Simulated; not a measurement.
The same path of C2H4BCl (8 atoms, charge 0, multiplicity 1) was run twice with different band settings. Lost on the way: B1–H5. Made: C2–H5.

Level of theory: RKS PBE0-D4/def2-mTZVP.

Relaxed end points:

```xyz
8
Properties=species:S:1:pos:R:3
B -0.571 1.091 -1.118
C 0.142 0.029 -0.596
C 0.284 -0.368 0.824
Cl -0.527 -1.969 1.180
H -1.158 1.992 -1.588
H 0.671 -0.600 -1.315
H -0.165 0.345 1.510
H 1.325 -0.520 1.103
```

```xyz
8
Properties=species:S:1:pos:R:3
B -1.553 0.434 -1.095
C -0.057 0.312 -0.701
C 0.209 -0.162 0.716
Cl -0.379 -1.852 0.948
H 0.368 1.322 -0.838
H 0.448 -0.338 -1.431
H -0.308 0.452 1.452
H 1.271 -0.168 0.950
```

Common settings: spring 5.0 eV/Å²; optimiser quadratic models (default); start path through a guess of the saddle point; force threshold 0.05 eV/Å; iteration limit 60; end points relaxed.

| run | movable images | climbing image |
| --- | --- | --- |
| 1 | 7 | yes |
| 2 | 6 | no |

(1) What does each run give, and how far can it be trusted?

Results:

(1) Run 1: converged after 16 iterations, highest image 2.346 eV above the first end. A vibrational analysis at the climbing image gives one clearly imaginary mode, 1251i cm⁻¹: a first-order saddle point.
Run 2: converged after 15 iterations, highest image 2.266 eV above the first end. No image climbed, so the highest image needn't sit at the top of the path.
The orbitals stay closed-shell, which can raise the energy where a bond breaks towards radicals; this wasn't checked here.

Wall times: PBE0-D4/def2-mTZVP relaxation (2 runs, 8 atoms), 9.3 to 15 s each; PBE0-D4/def2-mTZVP vibrational analysis, 37 s; PBE0-D4/def2-mTZVP path search (2 runs, 8 atoms), 1.7 to 2.2 min each. They ran on 2 threads of Intel Xeon 6975P-C (Granite Rapids). This isn't a like-for-like benchmark. The hosts were shared, and the program was a development build.
